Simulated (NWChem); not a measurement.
Isomers of C4H3NO, each optimised at PBE0/def2-SVP with NWChem, gas phase unless a solvent is named. Flexible species stand in one conformer each, which need not be the lowest.  Relative energies count from the lowest isomer at each level and are electronic, without zero-point energy, on those geometries.

A: C1OC(C#N)=C1
B: C1=CC=NC1=O
C: O=C/N=C/C#C

**Question.** Which isomer is lowest, and do the levels agree? Levels: PBE0/def2-SVP; B3LYP/def2-TZVP; PW6B95/def2-TZVP; CAM-B3LYP/def2-TZVP; M06-2X/def2-TZVP.

**Answer.** All put B lowest.
```
quantity                                            A    B     C
-----------------------------------------------  ----  ---  ----
relative energy, PBE0/def2-SVP (kcal/mol)        31.5  0.0  38.6
relative energy, B3LYP/def2-TZVP (kcal/mol)      28.5  0.0  29.6
relative energy, PW6B95/def2-TZVP (kcal/mol)     28.0  0.0  33.9
relative energy, CAM-B3LYP/def2-TZVP (kcal/mol)  29.3  0.0  32.6
relative energy, M06-2X/def2-TZVP (kcal/mol)     26.9  0.0  32.2
```
